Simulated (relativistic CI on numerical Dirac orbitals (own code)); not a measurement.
# Sensitivity of the levels of Cn⁸⁴⁺ to α and to the nuclear radius

Calculated at this level of theory: Dirac-Coulomb-Breit CI, KLI orbitals optimised for each configuration, derivatives by finite differences, unscaled Slater integrals, QED left out (own radial code, finite nucleus).

Configuration list (outside the closed core [Ne] 3s2): 3p⁶3d¹⁰, 3p⁶3d⁹4s, 3p⁶3d⁹4p, 3p⁶3d⁹4d, 3p⁵3d¹⁰4s, 3p⁶3d⁹4f, 3p⁶3d⁸4s², 3p⁶3d⁸4s4p. Levels of other configurations are missing.

With x = (α/α₀)² − 1 an excitation energy changes as ω = ω₀ + qx; K = 2q/ω₀ is the relative enhancement. Terms are leading LS components, so labels can repeat. The field-shift factor is F = δν/δ⟨r²⟩ for the transition from the lowest level.

Lowest level 3p⁶3d¹⁰ ¹S0.

| Level | ω₀ (cm⁻¹) | q (cm⁻¹) | K | F (GHz/fm²) |
| --- | --- | --- | --- | --- |
| 3p⁶3d⁹4s ³D3 | 31743441 | -1.705e+07 | -1.07 | 124000 |
| 3p⁶3d⁹4s ¹D2 | 31776901 | -1.703e+07 | -1.07 | 124000 |
| 3p⁶3d⁹4p ³P°2 | 33440994 | -1.675e+07 | -1 | 31100 |
| 3p⁶3d⁹4p ³F°3 | 33452907 | -1.675e+07 | -1 | 31000 |
| 3p⁶3d⁹4s ³D1 | 35571421 | -1.305e+07 | -0.734 | 125000 |
| 3p⁶3d⁹4s ³D2 | 35586919 | -1.305e+07 | -0.733 | 125000 |
| 3p⁶3d⁹4p ³F°2 | 37258557 | -1.277e+07 | -0.686 | 32100 |
| 3p⁶3d⁹4p ³D°1 | 37321224 | -1.273e+07 | -0.682 | 32100 |
| 3p⁵3d¹⁰4s ³P°2 | 41075171 | -1.131e+07 | -0.551 | 112000 |
| 3p⁵3d¹⁰4s ¹P°1 | 41109727 | -1.087e+07 | -0.529 | 107000 |
| 3p⁶3d⁹4p ³F°4 | 41444079 | -2.78e+06 | -0.134 | 3840 |
| 3p⁶3d⁹4p ³D°3 | 41519472 | -2.769e+06 | -0.133 | 3850 |
| 3p⁶3d⁹4p ¹D°2 | 41528462 | -3.897e+06 | -0.188 | 17800 |

At this charge energies of transitions that change n are usually good to better than 1 %, and those within a shell (Δn = 0) to a few per cent.
